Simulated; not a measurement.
The gradient vanishes at this geometry of CH4OSi.

```xyz
7

C      0.8407     0.2365    -0.7242
Si    -0.9399    -0.0991     0.0075
O      1.7133     0.1234     0.2610
H     -1.0317    -1.4810     0.5885
H     -1.2787     0.9008     1.0758
H     -1.9185     0.0284    -1.1111
H      2.6147     0.2910    -0.0974
```
Charge 0, spin multiplicity 1.

### Question
Minimum or saddle, according to PBE/def2-TZVP, restricted?

### Answer
First-order saddle, 185i cm⁻¹. Harmonic wavenumbers (cm⁻¹): 185i, 263, 361, 550, 624, 811, 845, 886, 913, 1210, 1324, 2120 (the lowest ones). The lowest imaginary mode moves mainly H4, H5, H6. Stepping along it and relaxing lowers the energy by 7.03 kJ/mol: the bonds are kept (that point against this one: sorted bond angles differing by up to 10°; H–Si–C–O torsions 0/123/124° against 60/61/180°), and the point group is then Cs (minimum). Another start of this set ends 360.0 kJ/mol lower than the final point (C[SiH]=O; Cs).
